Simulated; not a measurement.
Reactions of BFH4SiZn, SMILES `[F][Zn][BH][SiH3]`.

Program: an electronic-structure code. Geometries: PBE0-D4/def2-TZVP. ΔE: electronic, gas phase. CCSD(T)/CBS adds triple-zeta CCSD(T) − MP2 to the extrapolated MP2 energy (def2 sets, frozen cores). This one scheme is used for every species. Functionals use def2-TZVPP. Elements past krypton have def2 core potentials. For Ga, Ge, In, Se, Sn outer-core shells are correlated without core-valence functions, which leaves a few kJ/mol of doubt a bond. Scalar relativity is left out up to krypton. Each species was taken in one conformer, which may not be the lowest. Close contacts that the SMILES don't draw, and that count in the energies: O···B 1.68 Å in `BCO`.

```json
{"reaction": "`[F][Zn][BH][SiH3]` + `OCS` → `[SiH3]BOCS` + `[F][ZnH]`", "ωB97X-V (kJ/mol)": "-157", "ωB97M-V (kJ/mol)": "-158", "PBE0-D4 (kJ/mol)": "-151", "MP2/CBS(def2) (kJ/mol)": "-154", "CCSD(T)/CBS(def2) (kJ/mol)": "-152"}
{"reaction": "`[F][Zn][BH][SiH3]` + `CC(O)S` → `C[CH](S)[Zn][F]` + `OB[SiH3]`", "ωB97X-V (kJ/mol)": "-181", "ωB97M-V (kJ/mol)": "-185", "PBE0-D4 (kJ/mol)": "-183", "MP2/CBS(def2) (kJ/mol)": "-201", "CCSD(T)/CBS(def2) (kJ/mol)": "-189"}
{"reaction": "`[F][Zn][BH][SiH3]` + `N[SiH2]F` → `F[SiH2]N[SiH3]` + `[BH2][Zn][F]`", "ωB97X-V (kJ/mol)": "-59", "ωB97M-V (kJ/mol)": "-62", "PBE0-D4 (kJ/mol)": "-48", "MP2/CBS(def2) (kJ/mol)": "-68", "CCSD(T)/CBS(def2) (kJ/mol)": "-60"}
{"reaction": "`[F][Zn][BH][SiH3]` + `C[NH][GaH2]` → `[F][Zn][GaH2]` + `CNB[SiH3]`", "ωB97X-V (kJ/mol)": "-161", "ωB97M-V (kJ/mol)": "-168", "PBE0-D4 (kJ/mol)": "-170", "MP2/CBS(def2) (kJ/mol)": "-158", "CCSD(T)/CBS(def2) (kJ/mol)": "-160"}
{"reaction": "`[F][Zn][BH][SiH3]` + `C[O][In]([OH])[OH]` → `C[O][In]([OH])[O][SiH3]` + `[BH2][Zn][F]`", "ωB97X-V (kJ/mol)": "-109", "ωB97M-V (kJ/mol)": "-112", "PBE0-D4 (kJ/mol)": "-94", "MP2/CBS(def2) (kJ/mol)": "-118", "CCSD(T)/CBS(def2) (kJ/mol)": "-111"}
{"reaction": "`[F][Zn][BH][SiH3]` + `C#[C][SnH2][CH3]` → `[CH3][SnH2][BH][SiH3]` + `C#[C][Zn][F]`", "ωB97X-V (kJ/mol)": "-15", "ωB97M-V (kJ/mol)": "-13", "PBE0-D4 (kJ/mol)": "-17", "MP2/CBS(def2) (kJ/mol)": "-16", "CCSD(T)/CBS(def2) (kJ/mol)": "-16"}
{"reaction": "`[F][Zn][BH][SiH3]` + `BCO` → `OCB[SiH3]` + `[BH2][Zn][F]`", "ωB97X-V (kJ/mol)": "8", "ωB97M-V (kJ/mol)": "11", "PBE0-D4 (kJ/mol)": "12", "MP2/CBS(def2) (kJ/mol)": "14", "CCSD(T)/CBS(def2) (kJ/mol)": "10"}
{"reaction": "`[F][Zn][BH][SiH3]` + `[OH][GeH]1[CH2][SiH2]1` → `[F][Zn][GeH]1[CH2][SiH2]1` + `OB[SiH3]`", "ωB97X-V (kJ/mol)": "-194", "ωB97M-V (kJ/mol)": "-200", "PBE0-D4 (kJ/mol)": "-203", "MP2/CBS(def2) (kJ/mol)": "-209", "CCSD(T)/CBS(def2) (kJ/mol)": "-203"}
{"reaction": "`[F][Zn][BH][SiH3]` + `C[SeH]` → `C[Se]B[SiH3]` + `[F][ZnH]`", "ωB97X-V (kJ/mol)": "-110", "ωB97M-V (kJ/mol)": "-112", "PBE0-D4 (kJ/mol)": "-116", "MP2/CBS(def2) (kJ/mol)": "-123", "CCSD(T)/CBS(def2) (kJ/mol)": "-116"}
{"reaction": "`[F][Zn][BH][SiH3]` + `OCO` → `OCOB[SiH3]` + `[F][ZnH]`", "ωB97X-V (kJ/mol)": "-141", "ωB97M-V (kJ/mol)": "-142", "PBE0-D4 (kJ/mol)": "-134", "MP2/CBS(def2) (kJ/mol)": "-137", "CCSD(T)/CBS(def2) (kJ/mol)": "-136"}
```

Largest T1 diagnostic: 0.018, for `[F][ZnH]`.

Wall-clock times of runs on species here (3 to 13 atoms): PBE0-D4/def2-TZVPP single point (26 runs), 0.81 to 12 s each on 2 to 4 threads, plus one NVIDIA H100 GPU for one of the runs; B97M-V/def2-TZVPP single point (20 runs), 2.1 to 25 s each on 2 to 4 threads, plus one NVIDIA H100 GPU for one of the runs; wB97X-V/def2-TZVPP single point (26 runs), 2 to 27 s each on 2 to 4 threads, plus one NVIDIA H100 GPU for one of the runs; PBE0-D4/def2-TZVP relaxation (26 runs), 4.9 s to 3.9 min each on 2 to 4 threads, plus one NVIDIA H100 GPU for 5 of the runs; CCSD(T)/def2-TZVPP single point (19 runs), 2 s to 9.9 min each on 2 to 4 threads, plus one NVIDIA H100 GPU for 3 of the runs; PBE0-D4/def2-TZVP vibrational analysis (19 runs), 9.5 s to 3.5 min each on 2 to 4 threads, plus one NVIDIA H100 GPU for 2 of the runs. They ran on various AMD EPYC, Arm Neoverse and Intel Xeon processors (where recorded). Some hosts and some GPUs were shared, and the program was a development build.
